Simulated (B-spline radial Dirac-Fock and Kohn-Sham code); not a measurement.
## Ionisation energies of polonium ions, computed and tabulated

These are calculated numbers from an atomic code on a B-spline grid; the model is Dirac-Fock ΔSCF + Breit + QED. Each value is the difference of the configuration-average energies of two neighbouring ions in their tabulated ground configurations. Correlation energy is missing from these numbers. NIST's values refer to the lowest levels; many for high charge states are themselves semi-empirical or theoretical. Where a p, d or f shell is open in either ion the computed value averages over both j values and all terms, while the table refers to the lowest levels; that difference holds spin-orbit splitting (largest in heavy or highly charged ions), term energies where several electrons share open shells, and correlation, and it can reach 10 % or more.

```
  ion  configuration  computed (eV)       NIST (eV)         kind  NIST − computed (eV)
Po⁷²⁺       [Ne] 3s2         9549.3       9550 ± 70  theoretical                 +0.68
Po⁷³⁺       [Ne] 3s1         9707.3       9710 ± 90  theoretical                 +2.72
Po⁷⁴⁺   [He] 2s2 2p6        21504.8      20670 ± 90  theoretical               -834.80
Po⁷⁵⁺   [He] 2s2 2p5        21915.3     21050 ± 100  theoretical               -865.30
Po⁷⁶⁺   [He] 2s2 2p4        22329.4     21470 ± 110  theoretical               -859.36
Po⁷⁷⁺   [He] 2s2 2p3        22747.0     21860 ± 120  theoretical               -887.01
Po⁷⁸⁺   [He] 2s2 2p2        23168.2     24860 ± 120  theoretical              +1691.76
Po⁷⁹⁺   [He] 2s2 2p1        23593.1     25360 ± 140  theoretical              +1766.93
Po⁸²⁺            1s2       105057.2  105064.3 ± 0.4  theoretical                 +7.10
Po⁸³⁺            1s1       106981.8  106983.4 ± 0.5  theoretical                 +1.56
```
